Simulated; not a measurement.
Reaction (cleavage of the Si–Al bond): `[SiH3][AlH][GeH3]` + `NC(N)(F)F` → `NC(F)(F)N[SiH3]` + `[AlH2][GeH3]`

Isolated molecules relaxed with PBE0-D4/def2-TZVP; ΔE leaves out vibrations. CCSD(T)/CBS is the MP2 limit (def2-TZVPP, def2-QZVPP) plus CCSD(T) − MP2 in def2-TZVPP, frozen cores. For Ge outer-core shells are correlated without core-valence functions, which leaves a few kJ/mol of doubt a bond. Scalar relativity is left out up to krypton. Each species was taken in one conformer, which may not be the lowest.

```
            species  CCSD(T)/CBS(def2) energy (Eh)
`[SiH3][AlH][GeH3]`                    -2611.38792
        `NC(N)(F)F`                     -349.46459
  `NC(F)(F)N[SiH3]`                     -639.76162
     `[AlH2][GeH3]`                    -2321.10422
```

Q: Work out ΔE.

A: ΔE = (-639.76162) + (-2321.10422) − (-2611.38792) − (-349.46459) = -0.01333 Eh = -0.36 eV.

Largest T1 diagnostic among the species: 0.013.

The D4 term adds −0.05 eV with B3LYP and −0.03 eV with PBE0; it sums over pairs of atoms, weighted by their polarisabilities, and B3LYP, whose exchange is more repulsive, gets the larger term. From PBE to PBE0 (25 % exact exchange), in def2-TZVPP and without D4, ΔE moves by −0.06 eV.

B3LYP here is the variant with VWN-RPA as its local correlation; programs differ in this.

Wall times of runs on species here (7 to 12 atoms): PBE0-D4/def2-TZVPP single point (4 runs), 1.2 to 13 s each; CCSD(T)/def2-TZVPP single point (4 runs), 8 s to 7.5 min each. They ran on 2 to 4 threads of AMD EPYC 9B45 or Intel Xeon at 2.5 GHz (where recorded). Some hosts were shared, so the times are rough. The program was a development build.
